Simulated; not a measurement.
C2H4ClFSi can be A, `F/C(Cl)=C\[SiH3]`, or B, `F[C@H]1C[Si@@H]1Cl`.

Isolated molecules relaxed with PBE0-D4/def2-TZVP; ΔE leaves out vibrations. CBS: MP2 limit from def2 TZ/QZ plus the TZ coupled-cluster correction, frozen cores. Functionals use def2-TZVPP. B3LYP here is the variant with VWN-RPA as its local correlation; programs differ in this.

(1) Which isomer does CCSD(T)/CBS put lower? Give the gap. (Estimate.)

(2) Give E(B) − E(A) in kcal/mol with B3LYP, B3LYP-D4, B2PLYP, ωB97M-V, MP2/def2-TZVPP, CCSD(T)/def2-TZVPP, PBE0-D4. (An estimate is asked.)

Largest T1 diagnostic: 0.012.

Answers

(1) The program gave: B, by 19.3 kcal/mol.

(2) The calculation gave: B3LYP -16.7, B3LYP-D4 -16.7, B2PLYP -17.5, ωB97M-V -20.0, MP2/def2-TZVPP -19.5, CCSD(T)/def2-TZVPP -17.6, PBE0-D4 -21.1. None reverses the order clearly.

In def2-TZVPP, CCSD(T) changes the Hartree–Fock value by −2.0 kcal/mol (the triples alone add +0.6 kcal/mol) and MP2 changes it by −4.0 kcal/mol. From PBE to PBE0 (25 % exact exchange), in def2-TZVPP and without D4, E(B) − E(A) moves by −2.0 kcal/mol.

Wall-clock times of runs on species here (9 atoms): PBE0-D4/def2-TZVPP single point (2 runs), 2.1 to 2.6 s each; CCSD(T)/def2-TZVPP single point (2 runs), 78 to 92 s each. They ran on 4 threads of Arm Neoverse V2. The hosts were shared, so the times are rough. The program was a development build.
